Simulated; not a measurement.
Computed with an electronic-structure code on PBE0-D4/def2-TZVP structures; ΔE is electronic, products minus reactants. CCSD(T)/CBS adds triple-zeta CCSD(T) − MP2 to the extrapolated MP2 energy (def2 sets, frozen cores). Functionals use def2-TZVPP. Elements past krypton have def2 core potentials. For Sn outer-core shells are correlated without core-valence functions, which leaves a few kJ/mol of doubt a bond. Each species was taken in one conformer, which may not be the lowest.

Reaction (formal exchange of groups at a C–C bond): `C#CCS(=O)(=O)c1ccccc1` + `C[CH2][SnH3]` → `C#C[CH](C)[SnH3]` + `CS(=O)(=O)c1ccccc1`

`C#CCS(=O)(=O)c1ccccc1`:

Cartesian coordinates in Å:
```
C 2.476 2.055 -0.496
C 1.441 1.900 -1.079
C 0.191 1.699 -1.767
S -1.197 1.341 -0.666
O -1.283 2.402 0.294
O -2.300 1.035 -1.535
C -0.705 -0.133 0.164
C -1.001 -1.361 -0.409
C -0.602 -2.517 0.242
C 0.082 -2.434 1.447
C 0.365 -1.198 2.012
C -0.028 -0.035 1.371
H 3.396 2.198 0.020
H 0.240 0.874 -2.481
H -0.137 2.599 -2.297
H -1.556 -1.400 -1.338
H -0.832 -3.485 -0.188
H 0.390 -3.341 1.954
H 0.891 -1.140 2.958
H 0.168 0.941 1.795
```

`C[CH2][SnH3]`:

Cartesian coordinates in Å:
```
C -0.227 -1.084 1.026
C -0.509 0.327 0.531
Sn 0.530 0.808 -1.289
H -0.527 -1.838 0.293
H 0.836 -1.236 1.230
H -0.769 -1.298 1.952
H -1.576 0.471 0.343
H -0.217 1.070 1.277
H 0.066 -0.285 -2.522
H 2.217 0.665 -1.044
H 0.175 2.401 -1.797
```

`C#C[CH](C)[SnH3]`:

Cartesian coordinates in Å:
```
C 0.354 1.973 -1.642
C 0.465 0.994 -0.952
C 0.554 -0.172 -0.108
C 0.911 0.159 1.340
Sn -1.353 -1.218 -0.234
H 0.265 2.837 -2.257
H 1.292 -0.864 -0.526
H 1.876 0.670 1.394
H 0.973 -0.749 1.945
H 0.164 0.817 1.790
H -1.254 -2.643 0.710
H -2.559 -0.190 0.397
H -1.687 -1.615 -1.857
```

`CS(=O)(=O)c1ccccc1`:

```xyz
18

C     0.687   -2.341    1.092
S     1.610   -0.986    0.422
O     2.349   -0.388    1.500
O     2.284   -1.459   -0.756
C     0.355    0.154   -0.083
C    -0.155    0.074   -1.371
C    -1.144    0.964   -1.759
C    -1.608    1.919   -0.865
C    -1.083    1.996    0.417
C    -0.094    1.111    0.815
H     0.051   -2.762    0.315
H     0.098   -1.991    1.939
H     1.426   -3.074    1.418
H     0.240   -0.665   -2.057
H    -1.547    0.917   -2.763
H    -2.380    2.615   -1.174
H    -1.438    2.752    1.107
H     0.349    1.166    1.803
```

```tsv
level	ΔE (kJ/mol)
PBE-D4	-16.4
CCSD/def2-TZVPP	-17.8
MP2/def2-QZVPP	-18.8
HF/CBS(def2)	-23.4
```

Problem. What does CCSD(T)/CBS give? (Estimate.)

Solution. The calculation gave: -19.1 kJ/mol. The listed levels differ from it by 2.7, 1.3, 0.3, -4.3 kJ/mol.

Largest T1 diagnostic among the species: 0.014.

In def2-TZVPP, CCSD(T) changes the Hartree–Fock value by +6.1 kJ/mol (the triples alone add +0.9 kJ/mol) and MP2 changes it by +5.6 kJ/mol.

CCSD(T)/CBS has its own doubt, a few kJ/mol and more with outer-core shells, so smaller differences from it don't rank the levels.

Wall-clock times of runs on species here (11 to 20 atoms): PBE0-D4/def2-TZVPP single point (4 runs), 1.6 to 2.9 s each on 2 to 4 threads, plus one NVIDIA H100 GPU for 3 of the runs; PBE-D4/def2-TZVPP single point (4 runs), 1.6 to 2.6 s each on 2 to 4 threads, plus one NVIDIA H100 GPU for 3 of the runs; MP2/def2-QZVPP single point (4 runs), 5.5 to 12 s each on 2 to 4 threads, plus one NVIDIA H100 GPU for 3 of the runs; PBE0-D4/def2-TZVP relaxation (4 runs), 11 to 23 s each on 2 to 4 threads, plus one NVIDIA H100 GPU for 3 of the runs; CCSD(T)/def2-TZVPP single point (4 runs), 11 to 81 s each on 2 to 4 threads, plus one NVIDIA H100 GPU for 3 of the runs; PBE0-D4/def2-TZVP vibrational analysis, 83 s on 4 threads. They ran on AMD EPYC 7R13 or Arm Neoverse V2. The hosts and some GPUs were shared, and the program was a development build.
